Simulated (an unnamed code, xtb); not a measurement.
Bond length: GFN2-xTB against B3LYP (VWN5) for 12 species with C–Si bonds (Å; each level at its own relaxed geometries; xtb for GFN2-xTB; the unnamed code for the rest; where no basis is named, def2-TZVP; DFT functionals carry a dispersion term only where D3 is named).

| species | quantity | GFN2-xTB | PBE | B3LYP (VWN5) | GFN2-xTB − B3LYP (VWN5) |
|---|---|---|---|---|---|
| CH9NSi2 (SMILES [SiH3]CN[SiH3]), singlet | mean C–Si bond | 1.906 | 1.900 | 1.894 | +0.012 |
| C5H10Si, C[SiH]1CC=CC1 (Cs), singlet | mean C–Si bond | 1.907 | 1.899 | 1.895 | +0.013 |
| C2H7NSi (SMILES [H]/N=C\[SiH2]C), singlet | mean C–Si bond | 1.902 | 1.893 | 1.888 | +0.014 |
| C2H6Si (SMILES C=C[SiH3]), singlet | mean C–Si bond | 1.881 | 1.869 | 1.865 | +0.016 |
| CH6Si2, C1[SiH2][SiH2]1 (C2v), singlet | mean C–Si bond | 1.922 | 1.910 | 1.904 | +0.017 |
| disilylmethane (SMILES [SiH3]C[SiH3]), singlet | mean C–Si bond | 1.899 | 1.885 | 1.881 | +0.018 |
| CH(SiH3)3, singlet | mean C–Si bond | 1.902 | 1.888 | 1.885 | +0.018 |
| CH7ClSi2 (SMILES C[SiH2][SiH2]Cl), singlet | mean C–Si bond | 1.901 | 1.886 | 1.882 | +0.020 |
| Si(Me)4 (SMILES C[Si](C)(C)C), singlet | mean C–Si bond | 1.909 | 1.889 | 1.885 | +0.024 |
| C2H6Cl2Si (SMILES C[Si@H](Cl)CCl), singlet | mean C–Si bond | 1.906 | 1.878 | 1.873 | +0.033 |
| Si(Me)3Cl (SMILES C[Si](C)(C)Cl), singlet | mean C–Si bond | 1.905 | 1.876 | 1.871 | +0.034 |
| [C2H7Si]+ (dimethylsilyl cation, (CH3)2SiH+), singlet | mean C–Si bond | 1.874 | 1.824 | 1.821 | +0.052 |

Over these rows GFN2-xTB lies above B3LYP (VWN5) in 12 and below it in 0. Mean signed difference +0.022 Å (median +0.018), mean absolute 0.022 Å. Range: +0.012 (CH9NSi2 (SMILES [SiH3]CN[SiH3]), singlet) to +0.052 ((CH3)2SiH+, singlet); nearest: CH9NSi2 (SMILES [SiH3]CN[SiH3]), singlet.

B3LYP (VWN5) is itself an approximate functional, so these are differences between two approximations. How the rows were picked: each rests on the lowest structure that B3LYP (VWN5) found for a species, here main-group singlets alone whose bonds of this kind lie within 0.06 Å of each other, and only if it has the bonds drawn (isomer and cluster sets apart). 18 such values of this class stand on points that pass the checks (modes over 15 cm⁻¹, clear bonding, no singlet with degenerate open orbitals and, where defined, T1 under 0.022 for singlets or 0.03 for open shells and <S²> within 0.1 of the pure value); species with a large T1 in CCSD(T) are not taken. For 14 of them GFN2-xTB reaches like points (same bonds, angles within 12°, torsions within 30°, angle sums at three-coordinate atoms within 8°) that pass too; the other 4 are left out, so the spread may be understated. These 12, one a species, are a random draw from those not tabulated elsewhere. Differences are taken before rounding.
